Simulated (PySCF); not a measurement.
The PySCF input:
```python
from pyscf import gto, scf, cc

mol = gto.M(
    atom='''
N     0.89461821   -0.77000683   -0.05385205
C    -0.27414061   -0.22065679    0.04968248
O    -0.64358705    0.97086377    0.00844482
H     1.60645784   -0.03987476   -0.19427966
H    -1.07524524   -1.01304683    0.20559058
''',
    basis='6-31g*',
    charge=-1,
    verbose=4,
)

mf = scf.RHF(mol)
mf.kernel()

mycc = cc.CCSD(mf)
mycc.kernel()
et = mycc.ccsd_t()
print('E(CCSD(T)) = %.10f' % (mycc.e_tot + et))
```

Problem. What does this run give for the SCF-reference HOMO energy, coupled-cluster correlation energy (without the perturbative part), total energy, nuclear repulsion energy, MP2 correlation energy?

Solution. 
- SCF-reference HOMO energy = -2.92 eV
- coupled-cluster correlation energy (without the perturbative part) = -0.4845 Eh
- total energy = -168.8163 Eh
- nuclear repulsion energy = 64.1337 Eh
- MP2 correlation energy = -0.4711 Eh
